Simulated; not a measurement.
```yaml
crystal:
  periodic: [false, false, false]
  atoms:
    - {symbol: F, position_ang: [1.917369, -1.408054, 1.268343]}
    - {symbol: C, position_ang: [1.052035, -0.806272, 0.716376]}
    - {symbol: C, position_ang: [0.009376, -0.307507, 0.090971]}
    - {symbol: Te, position_ang: [-1.359281, 0.399552, -0.861097]}
    - {symbol: H, position_ang: [-1.318640, 2.038961, -1.145501]}
basis:
  gaussian: {orbitals: def2-SVPD}
magnetization: {spin_polarized: true, initial_magnetization: 3}
hamiltonian: {xc: {name: LC-wPBE}}
output: {forces: true}
```

```sh
$ dft run in.yaml --threads 2 --pin off --events-out ev --progress --plain --max-ram 4352MiB
```

Shortened log:

```
Error: a molecule whose nuclei and cores have a total charge of 46 cannot have a net charge of 0 together with 3 unpaired electrons
```

(1) What is wrong with this run?

Answers

(1) The number of unpaired electrons doesn't fit the electron count. The input was rejected before any iteration.
